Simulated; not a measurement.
Results of a calculation; reference values are marked as such.
Rf II, configuration [Rn] 5f14 6d1 7s2 (the NIST ground configuration). Code: a radial shooting solver on a logarithmic mesh with Libxc functionals. Model: scalar-relativistic Kohn-Sham, PBEsol, spin-polarised, spherical densities, finite nucleus; open shells are filled with parallel spins first (spin-orbit coupling, left out, can overturn this in heavy ions); Fermi nuclear charge, rms radius 5.95 fm (estimated from 0.836 A^(1/3) + 0.57 fm); hard spherical wall at 5 bohr.

Normalised radial functions P(r) = r R(r), r in bohr:

| r | 5f up |
|---|---|
| 0.001341 | 0.0000 |
| 0.002082 | 0.0000 |
| 0.003258 | 0.0000 |
| 0.005059 | 0.0000 |
| 0.007855 | 0.0001 |
| 0.0122 | 0.0006 |
| 0.01894 | 0.0030 |
| 0.02941 | 0.0128 |
| 0.04566 | 0.0485 |
| 0.07089 | 0.1542 |
| 0.1101 | 0.3740 |
| 0.1709 | 0.5982 |
| 0.2654 | 0.4179 |
| 0.4121 | -0.3792 |
| 0.6398 | -1.0744 |
| 0.9935 | -0.9683 |
| 1.543 | -0.4852 |
| 2.395 | -0.1494 |
| 3.719 | -0.0249 |

5f up: eigenvalue -23.957 eV, 1 radial node at r = 0.344 bohr, <r> = 0.943 bohr, 90 % of the charge inside 1.48 bohr.

Timing: the run behind this took 0.4 s (wall time) on one thread (processor not recorded).
